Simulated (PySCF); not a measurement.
Positional isomers: n-butane trifluoromethyl+silyl. All species are isolated molecules in the gas phase. One relaxed conformer stands for each flexible species; it need not be the lowest. Strings in code marks are SMILES.

These are PBE-D3(BJ)/def2-TZVP // B3LYP-D3(BJ)/def2-SVP (PySCF) values and carry that method's errors. All candidates: neutral, multiplicity 1. Delta-SCF ions had no search for a lower state. 

```yaml
LUMO: -0.31 eV
vertical ionisation energy (Delta-SCF): 9.99 eV
HOMO–LUMO gap: 6.87 eV
```

Task: Which member has these values?
(A) `C[C@H]([C@@H](C)[SiH3])C(F)(F)F` (C–C–C–Si torsion 71°)
(B) `C[C@@H]([SiH3])[C@H](C)C(F)(F)F` (Si–C–C–C torsion 66°)
(C) `C[C@@H]([SiH3])CCC(F)(F)F` (Si–C–C–C torsion -63°, C–C–C–C torsion -176°)
(D) `CCC[C@@H]([SiH3])C(F)(F)F` (C–C–C–C torsion 176°, C–C–C–Si torsion 59°)

Result: C, `C[C@@H]([SiH3])CCC(F)(F)F` (Si–C–C–C torsion -63°, C–C–C–C torsion -176°). The others give `CCC[C@@H]([SiH3])C(F)(F)F` (C–C–C–C torsion 176°, C–C–C–Si torsion 59°): -0.23 eV, 10.30 eV, 7.41 eV; `C[C@@H]([SiH3])[C@H](C)C(F)(F)F` (Si–C–C–C torsion 66°): -0.14 eV, 10.03 eV, 7.09 eV; `C[C@H]([C@@H](C)[SiH3])C(F)(F)F` (C–C–C–Si torsion 71°): -0.18 eV, 10.00 eV, 7.06 eV
